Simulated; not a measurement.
Reactions of CH7GaSn, SMILES `[CH3][GaH][SnH3]`.

Isolated molecules relaxed with PBE0-D4/def2-TZVP; ΔE leaves out vibrations. CBS: MP2 limit from def2 TZ/QZ plus the TZ coupled-cluster correction, frozen cores. This one scheme is used for every species. Triplets are unrestricted, without spin–orbit coupling. Elements past krypton have def2 core potentials. For Ga, Ge, Se, Sn outer-core shells are correlated without core-valence functions, which leaves a few kJ/mol of doubt a bond. Scalar relativity is left out up to krypton. One conformer a species, not always the lowest.

Order these by ΔE at CCSD(T)/CBS, lowest first. (Estimate.)
A. `[CH3][GaH][SnH3]` + `COC(=N)Cl` → `[CH3][GaH][Cl]` + `CO[C](=N)[SnH3]`
B. `[CH3][GaH][SnH3]` + `N#[C][GeH2][C]#N` → `[CH3][GaH][GeH2][C]#N` + `N#[C][SnH3]`
C. `[CH3][GaH][SnH3]` + `C[SiH](O)[SiH3]` → `CO[SiH](C)[SiH3]` + `[GaH2][SnH3]`
D. `[CH3][GaH][SnH3]` + CH₃NH₂ → `C[NH][GaH][CH3]` + `[SnH4]`
E. `[CH3][GaH][SnH3]` + `S[SiH2]BCl` → `CS[SiH2]BCl` + `[GaH2][SnH3]`
F. `[CH3][GaH][SnH3]` + `BN=C` → `C=[N][SnH3]` + `[BH2][GaH][CH3]`
G. `[CH3][GaH][SnH3]` + `C[SeH]` → `[CH3][GaH][Se]C` + `[SnH4]`
H. `[CH3][GaH][SnH3]` → `[CH2]` (triplet) + `[GaH2][SnH3]`

A (-117.0 kJ/mol), G (-58.8 kJ/mol), B (-13.6 kJ/mol), D (+0.6 kJ/mol), E (+52.6 kJ/mol), C (+94.4 kJ/mol), F (+198.5 kJ/mol), H (+475.4 kJ/mol).

Largest T1 diagnostic: 0.016, for `BN=C`.

Wall times of runs on species here (3 to 15 atoms): PBE0-D4/def2-TZVP relaxation (21 runs), 2.4 s to 3.1 min each on 2 to 4 threads, plus one NVIDIA H100 GPU for 2 of the runs; PBE0-D4/def2-TZVP vibrational analysis (17 runs), 1.9 s to 3.6 min each on 2 to 4 threads. They ran on various AMD EPYC, Arm Neoverse and Intel Xeon processors (where recorded). Some hosts and some GPUs were shared, so the times are rough. The program was a development build.
